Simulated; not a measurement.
Isolated molecules relaxed with PBE0-D4/def2-TZVP; ΔE leaves out vibrations. CCSD(T)/CBS adds triple-zeta CCSD(T) − MP2 to the extrapolated MP2 energy (def2 sets, frozen cores). DFT in def2-TZVPP. For Ge outer-core shells are correlated without core-valence functions, which leaves a few kJ/mol of doubt a bond. Scalar relativity is left out up to krypton. One conformer a species, not always the lowest.

`C[B]([GeH3])[AlH][F]` + `CCN[SiH2]Cl` → `CC[N]([GeH3])[SiH2]Cl` + `C[BH][AlH][F]`  (cleavage of the Ge–B bond)

```
             level  ΔE (kJ/mol)
           BLYP-D4         -4.1
         r2SCAN-D4          2.0
            revPBE         15.2
           LC-ωPBE          0.9
     CCSD/def2-SVP        -13.5
SCS-MP2/def2-TZVPP        -18.5
     HF/def2-QZVPP        -14.5
     MP2/CBS(def2)        -13.4
```

(1) What does CCSD(T)/CBS give? (Best estimate.)

(2) What do rigid-rotor, harmonic-oscillator terms from PBE0-D4/def2-TZVP frequencies (298.15 K, 1 bar) make of the CCSD(T)/CBS value? (Best estimate.)

Largest T1 diagnostic among the species: 0.013.

Answers

(1) The program gave: -7.3 kJ/mol. The listed levels differ from it by 3.2, 9.3, 22.5, 8.2, -6.2, -11.2, -7.2, -6.1 kJ/mol.

(2) The calculation gave: ΔZPE = -4.4 kJ/mol, ΔH = -12.5 kJ/mol, ΔS = -13 J/(mol·K), ΔG = -8.8 kJ/mol. Modes under 50 cm⁻¹ make the entropy rough.

At CCSD(T), def2-SVP lies −6.9 kJ/mol from the extrapolated value and def2-TZVPP −3.5 kJ/mol. Leaving LDA and LC-ωPBE aside and taking each functional with its dispersion term where it has one, the values, not all of them listed here, spread over 18.7 kJ/mol, from BHLYP-D4 to PBE-D4.

CCSD(T)/CBS has its own doubt, a few kJ/mol and more with outer-core shells, so smaller differences from it don't rank the levels.

Wall times of runs on species here (9 to 16 atoms): BLYP-D4/def2-TZVPP single point (4 runs), 1.9 to 3.3 s each on 2 to 4 threads, plus one NVIDIA H100 GPU for one of the runs; PBE0-D4/def2-TZVP vibrational analysis (4 runs), 88 s to 4.2 min each on 2 to 4 threads, plus one NVIDIA H100 GPU for one of the runs. They ran on various Arm Neoverse and Intel Xeon processors (where recorded). Some hosts and some GPUs were shared, and the program was a development build.
